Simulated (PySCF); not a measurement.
**²⁹Si chemical shifts**

[PySCF 2.14: structure optimised with GFN2-xTB; GIAO PBE0/pcSseg-1 shieldings; no relativistic terms; gas phase; rapidly exchanging positions averaged; single conformer]

Shieldings were converted by a linear fit to measured shifts: ²⁹Si (scatter 8.9 ppm rms, 25.8 ppm with the 6 outliers that the fit left out vs TMS, solution or neat liquid). A few per cent of atoms miss by over 2 rms, more outside the fitted compound classes.

Task: Give the ²⁹Si shifts of `C[C@@H]([SiH3])[Si@@H]1C[SiH2][C@H]1C#N`, `CN[SiH2]N(C)C`, `F/C=C(/[SiH3])C[SiH2]S[SiH3]`, `C[SiH2]O[Si@H](C)CF`, `C=CC[SiH2]C([SiH3])([SiH3])C#N`, `CCN([SiH3])NC`, `C[C@@H]([SiH3])[Si@@H]1C[SiH2][C@@H]1C#N`, `N[SiH2][SiH2][SiH3]`, `COC(=O)[SiH2]OC(C)=O`, `CCO[Si@H](F)[SiH2]C`.

Result: 
```json
{"compound": "[CH3:1][C@@H:2]([SiH3:3])[Si@@H:4]1[CH2:5][SiH2:6][C@H:7]1[C:8]#[N:9]", "environment": "Si4: silicon bonded to 3 C, H, in a 4-membered ring", "δ (ppm)": "-3.0"}
{"compound": "[CH3:1][C@@H:2]([SiH3:3])[Si@@H:4]1[CH2:5][SiH2:6][C@H:7]1[C:8]#[N:9]", "environment": "Si6: silicon bonded to 2 C, 2 H, in a 4-membered ring", "δ (ppm)": "-31.6"}
{"compound": "[CH3:1][C@@H:2]([SiH3:3])[Si@@H:4]1[CH2:5][SiH2:6][C@H:7]1[C:8]#[N:9]", "environment": "Si3: silicon bonded to C, 3 H", "δ (ppm)": "-62.5"}
{"compound": "CN[SiH2]N(C)C", "environment": "silicon bonded to 2 N, 2 H", "δ (ppm)": "-29.3"}
{"compound": "[F:1]/[CH:2]=[C:3](/[SiH3:4])[CH2:5][SiH2:6][S:7][SiH3:8]", "environment": "Si6: silicon bonded to C, S, 2 H", "δ (ppm)": "-19.9"}
{"compound": "[F:1]/[CH:2]=[C:3](/[SiH3:4])[CH2:5][SiH2:6][S:7][SiH3:8]", "environment": "Si8: silicon bonded to S, 3 H", "δ (ppm)": "-55.7"}
{"compound": "[F:1]/[CH:2]=[C:3](/[SiH3:4])[CH2:5][SiH2:6][S:7][SiH3:8]", "environment": "Si4: silicon bonded to C, 3 H", "δ (ppm)": "-64.9"}
{"compound": "[CH3:1][SiH2:2][O:3][Si@H:4]([CH3:5])[CH2:6][F:7]", "environment": "Si4: silicon bonded to 2 C, O, H", "δ (ppm)": "-20.6"}
{"compound": "[CH3:1][SiH2:2][O:3][Si@H:4]([CH3:5])[CH2:6][F:7]", "environment": "Si2: silicon bonded to C, O, 2 H", "δ (ppm)": "-25.7"}
{"compound": "[CH2:1]=[CH:2][CH2:3][SiH2:4][C:5]([SiH3:6])([SiH3:7])[C:8]#[N:9]", "environment": "Si4: silicon bonded to 2 C, 2 H", "δ (ppm)": "-33.1"}
{"compound": "[CH2:1]=[CH:2][CH2:3][SiH2:4][C:5]([SiH3:6])([SiH3:7])[C:8]#[N:9]", "environment": "Si6/7: silicon bonded to C, 3 H (×2)", "δ (ppm)": "-56.9"}
{"compound": "CCN([SiH3])NC", "environment": "silicon bonded to N, 3 H", "δ (ppm)": "-53.6"}
{"compound": "[CH3:1][C@@H:2]([SiH3:3])[Si@@H:4]1[CH2:5][SiH2:6][C@@H:7]1[C:8]#[N:9]", "environment": "Si4: silicon bonded to 3 C, H, in a 4-membered ring", "δ (ppm)": "-7.6"}
{"compound": "[CH3:1][C@@H:2]([SiH3:3])[Si@@H:4]1[CH2:5][SiH2:6][C@@H:7]1[C:8]#[N:9]", "environment": "Si6: silicon bonded to 2 C, 2 H, in a 4-membered ring", "δ (ppm)": "-31.5"}
{"compound": "[CH3:1][C@@H:2]([SiH3:3])[Si@@H:4]1[CH2:5][SiH2:6][C@@H:7]1[C:8]#[N:9]", "environment": "Si3: silicon bonded to C, 3 H", "δ (ppm)": "-61.0"}
{"compound": "[NH2:1][SiH2:2][SiH2:3][SiH3:4]", "environment": "Si2: silicon bonded to N, Si, 2 H", "δ (ppm)": "-47.2"}
{"compound": "[NH2:1][SiH2:2][SiH2:3][SiH3:4]", "environment": "Si4: silicon bonded to Si, 3 H", "δ (ppm)": "-103.3"}
{"compound": "[NH2:1][SiH2:2][SiH2:3][SiH3:4]", "environment": "Si3: silicon bonded to 2 Si, 2 H", "δ (ppm)": "-115.7"}
{"compound": "COC(=O)[SiH2]OC(C)=O", "environment": "silicon bonded to C, O, 2 H", "δ (ppm)": "-49.9"}
{"compound": "[CH3:1][CH2:2][O:3][Si@H:4]([F:5])[SiH2:6][CH3:7]", "environment": "Si4: silicon bonded to F, O, Si, H", "δ (ppm)": "-10.9"}
{"compound": "[CH3:1][CH2:2][O:3][Si@H:4]([F:5])[SiH2:6][CH3:7]", "environment": "Si6: silicon bonded to C, Si, 2 H", "δ (ppm)": "-75.5"}
```

Timing: 10 timed runs behind this (PBE0/pcSseg-1 NMR shielding; inputs of 13 to 22 atoms) took 11 s to 2.2 min of wall time each (median 51 s), on one thread of various Arm Neoverse and Intel Xeon processors (where recorded). Some hosts were shared with other jobs, which can slow a run.
